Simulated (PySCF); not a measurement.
**Steps of a relaxation of [Tl(CCH)2]−**

[Tl(CCH)2]− (singlet; a saddle point, relaxed within its symmetry). PySCF 2.14.0, RKS BP86, Tl def2-SVP with ECP60, C def2-SVP, H def2-SVP; non-relativistic Hamiltonian with scalar-relativistic core potentials where named; density fitting; no spin-orbit coupling. Origin of the start: template. Columns: position (Å) and force (eV/Å). Energies are counted from the last step; some of the 6 steps are shown. Forces carry noise of the integration grid, about 0.01 to 0.03 eV/Å.

Run from Python with OMP_NUM_THREADS=2. Where DIIS fails, smearing, a level shift and second-order steps follow.
It took 13 s on 2 threads of Arm Neoverse V2, with other jobs on the host, from the converged density of the start.

```xyz
7
step 0  E = 0.583 eV
Tl    0.0000    0.0000    0.0000     0.00    0.00    0.00
C     0.0000    0.0000    2.5110     0.00    0.00   -1.63
C     0.0000    0.0000    3.7310     0.00    0.00    2.78
H     0.0000    0.0000    4.8010     0.00    0.00    0.65
C     0.0000    0.0000   -2.5110     0.00    0.00    1.63
C     0.0000    0.0000   -3.7310     0.00    0.00   -2.78
H     0.0000    0.0000   -4.8010     0.00    0.00   -0.65
```

```xyz
7
step 2  E = 0.066 eV
Tl    0.0000    0.0000    0.0000     0.00    0.00    0.00
C     0.0000    0.0000    2.6858     0.00    0.00    0.64
C     0.0000    0.0000    3.9419     0.00    0.00   -0.06
H     0.0000    0.0000    5.0299     0.00    0.00   -0.03
C     0.0000    0.0000   -2.6858     0.00    0.00   -0.64
C     0.0000    0.0000   -3.9419     0.00    0.00    0.06
H     0.0000    0.0000   -5.0299     0.00    0.00    0.03
```

```xyz
7
step 3  E = 0.009 eV
Tl    0.0000    0.0000    0.0000     0.00    0.00    0.00
C     0.0000    0.0000    2.7639     0.00    0.00    0.03
C     0.0000    0.0000    4.0162     0.00    0.00    0.14
H     0.0000    0.0000    5.1025     0.00    0.00    0.02
C     0.0000    0.0000   -2.7639     0.00    0.00   -0.03
C     0.0000    0.0000   -4.0162     0.00    0.00   -0.14
H     0.0000    0.0000   -5.1025     0.00    0.00   -0.02
```

Question: Where does the relaxation end?

Answer: It converges at step 5 in D∞h:
```xyz
7
step 5  E = 0
Tl    0.0000    0.0000    0.0000
C     0.0000    0.0000    2.8129
C     0.0000    0.0000    4.0668
H     0.0000    0.0000    5.1534
C     0.0000    0.0000   -2.8129
C     0.0000    0.0000   -4.0668
H     0.0000    0.0000   -5.1534
```

Question: How did the contacts change?

Answer: 
```json
{"contact": "Tl1–C2 (CCH)", "start (Å)": "2.511", "end (Å)": "2.813"}
{"contact": "Tl1–C5 (CCH)", "start (Å)": "2.511", "end (Å)": "2.813"}
```
